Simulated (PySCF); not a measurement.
# Electronic absorption of Ag(CNMe)Cl

Species: Ag(CNMe)Cl, C2H3AgClN (singlet state).
Cartesian coordinates in Å at the PBE0-D3(BJ)/def2-SVP level; atoms count from 1:
```
atom  x, y, z in Å
Ag1   -0.0075    0.0132   -2.7975
C2    -0.0050    0.0046   -0.7796
N3     0.0018   -0.0027    0.3831
C4     0.0042   -0.0088    1.7906
H5     0.2888    0.9845    2.1654
H6     0.7245   -0.7536    2.1574
H7    -0.9988   -0.2620    2.1622
Cl8   -0.0080    0.0249   -5.0815
```

Theory: TDDFT CAM-B3LYP/def2-SVPD, vertical, gas phase, core orbitals frozen in the response, def2 core potentials past Kr (PySCF 2.14.0, density-fitted response routines). Spin–orbit coupling is left out.

Q: What does the calculation give for the low-lying excited states?

A: 

```tsv
state	E (eV)	E (hartree)	f	symmetry	main configurations (H = HOMO, L = LUMO)
S1	5.31	0.1951	0.0000	–	H-1/H→L/L+1 (≥92%)
S2	5.34	0.1961	0.0000	–	H-1/H→L/L+1 (≥76%)
S3	5.34	0.1961	0.0000	–	H-1/H→L/L+1 (≥76%)
S4	5.49	0.2017	0.045	E	H-2→L/L+1 (≥90%)
S5	5.49	0.2017	0.045	E	H-2→L/L+1 (≥90%)
S6	5.75	0.2111	0.214	A1	H-1/H→L/L+1 (≥89%)
S7	6.13	0.2252	0.057	E	H-1/H→L+3 (≥86%)
S8	6.13	0.2252	0.057	E	H-1/H→L+3 (≥86%)
S9	6.87	0.2523	0.158	A1	H-2→L+3 (71%), H-2→L+2 (15%)
```

Triplets (Tamm–Dancoff): T1 5.10 eV, H-2→L/L+1 (≥79%), H-3→L/L+1 (≥17%); T2 5.10 eV, H-2→L/L+1 (≥79%), H-3→L/L+1 (≥17%); T3 5.15 eV, H-1/H→L/L+1 (≥87%).

The lowest singlet comes at 234 nm (512 kJ/mol) in the ultraviolet; it is dark (f under 0.0005); its leading configuration is HOMO-1/HOMO→LUMO/LUMO+1 (≥92%). The most intense listed level is S6 at 5.75 eV (216 nm, f = 0.214), 0.44 eV above S1. S2/S3, S4/S5 and S7/S8 lie within about 0.01 eV of each other in each set; the point group C3v has degenerate representations, and within a degenerate level the listed configurations can mix freely. For S1 the Löwdin share of silver is 10% in HOMO-1 and 31% in LUMO; for S6 the Löwdin share of silver is 10% in HOMO-1 and 31% in LUMO+1. Orbital energies (eV): HOMO-3 -10.73, HOMO-2 -8.80, HOMO-1 -8.25, HOMO -8.25, LUMO -0.32, LUMO+1 -0.32, LUMO+2 0.26. Of the 9 states listed, 6 reach f = 0.01 and 3 stay under 0.0005. Symmetry labels in C3v follow from the direction of the transition dipole and are given only for states with f of 0.002 or more. Orbitals of the list HOMO-3 to LUMO+2 that lie within 0.01 eV of each other are written together with a slash and their weights summed (≥ marks a lower bound); for degenerate orbitals outside that list single weights are arbitrary. Only the lowest 10 singlets were computed, as vertical energies without vibronic structure. The highest level found (6.96 eV, f 0.0000 so far) is left out, since the window may have cut off a degenerate partner.

Time: 18 s of wall time. Hardware: Arm Neoverse V1, one thread, shared host.
